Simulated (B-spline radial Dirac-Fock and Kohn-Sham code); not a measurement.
## Dipole and non-dipole photoemission parameters of Rn 4p3/2

System: atomic radon in the configuration [Xe] 4f14 5d10 6s2 6p6; threshold 768.0 eV (tabulated edge). Calculated with an atomic code on a B-spline grid, using Dirac-Hartree-Slater photoionisation with a Latter tail; cross sections with all multipoles, angular parameters from the dipole term and its interference with E2.

For linearly polarised light dσ/dΩ = σ/(4π) [1 + β P₂(cos θ) + (δ + γ cos²θ) sin θ cos φ], with θ from the polarisation vector and φ the angle between the beam and the projection of the electron momentum on the plane normal to the polarisation.

```
hν (eV)  σ (kb)       β       γ      δ
    821     174  -0.429  -0.326  0.147
   2000    61.4   1.395   0.290  0.009
   3250    27.8   1.622   0.028  0.000
   3580    23.4   1.650  -0.009  0.002
   3760    21.5   1.663  -0.025  0.002
   4000       ?       ?       ?      ?
   6000    8.68   1.743   0.002  0.012
   6390    7.62   1.748   0.031  0.014
   6860    6.57   1.753   0.073  0.016
   7090    6.13   1.754   0.095  0.016
   8230    4.44   1.759   0.216  0.020
   8340    4.31   1.759   0.229  0.020
 9251.7    3.42   1.758   0.337  0.023
   9970    2.89   1.756   0.426  0.025
  12500    1.70   1.741   0.741  0.031
  13100    1.52   1.737   0.814  0.032
```

Q: Give the values at 4000 eV.

A: σ = 19.2 kb, β = 1.678, γ = -0.039, δ = 0.003.
